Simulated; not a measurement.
Kinetic energies: the exact non-interacting value of the Kohn-Sham orbitals and orbital-free approximations, in hartree. Species: Re64+ [Ne] 3s1; K [Ar] 4s1; Po4+ [Hg]; Li [He] 2s1; Bh [Rn] 5f14 6d5 7s2. Calculated with a radial shooting solver on a logarithmic mesh with Libxc functionals: non-relativistic Kohn-Sham, r2SCAN, spin-polarised, spherical densities, point nucleus; meta-GGA in the generalised Kohn-Sham scheme. Every spin shell is full or empty, so the densities are truly spherical. Functionals are evaluated on that one density, not self-consistently.

functional,Re64+,K,Po4+,Li,Bh
exact,10857.9,599.263,20673.2,7.43996,36733.7
Thomas-Fermi,10187,557.54,19737,6.6897,35197
LC94,10912,600.20,20682,7.4770,36752
APBEK,10920,600.92,20687,7.4729,36757
revAPBEK,10952,602.85,20714,7.5372,36800
Pearson,10750,590.97,20507,7.1481,36461
LKT,13810,770.45,23909,11.751,41982
PG1,13254,737.07,23195,11.194,40814
DePristo-Kress,10908,599.75,20636,7.4353,36665
Ernzerhof,10912,599.13,20580,7.7073,36572

Cost: 5 timed runs behind this needed 0.15 to 0.58 s of wall time each (median 0.26 s), on one thread (processor not recorded).
